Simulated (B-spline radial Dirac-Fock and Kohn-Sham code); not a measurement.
**X-ray scattering factor of Am⁴⁸⁺**

System: americium as Am⁴⁸⁺, [Kr] 4d10 4f1.

Level of theory: Dirac-Fock orbitals of the configuration average with a finite nucleus; a B-spline atomic structure program. f₀ is the Fourier transform of the spherical electron density, S the Waller-Hartree incoherent function, and s = sin θ/λ.

```
s (Å⁻¹)      f₀       S
      0  47.000   0.000
   0.05  46.956   0.035
    0.1  46.824   0.141
   0.15  46.606   0.314
    0.2  46.304   0.554
   0.25  45.919   0.857
    0.3  45.456   1.219
   0.35  44.918   1.635
    0.4  44.309   2.101
   0.45  43.635   2.610
    0.5  42.901   3.157
    0.6  41.276   4.342
    0.7  39.483   5.613
    0.8  37.573   6.928
    0.9  35.595   8.255
      1  33.597   9.571
    1.1  31.622  10.859
    1.2  29.707  12.109
    1.4  26.168  14.486
    1.6  23.133  16.705
    1.8  20.647  18.782
      2  18.673  20.725
    2.5  15.362  24.944
      3  13.185  28.220
    3.5  11.290  30.730
      4   9.528  32.732
      5   6.831  35.825
      6   5.382  38.139
```

f₀ starts at the number of electrons, 47, and has fallen to half at s ≈ 1.58 Å⁻¹. The sum of ⟨r²⟩ over the electrons is 2.389 bohr².

Values without a named source are computed, but for edge energies of neutral atoms, which are taken from tables.
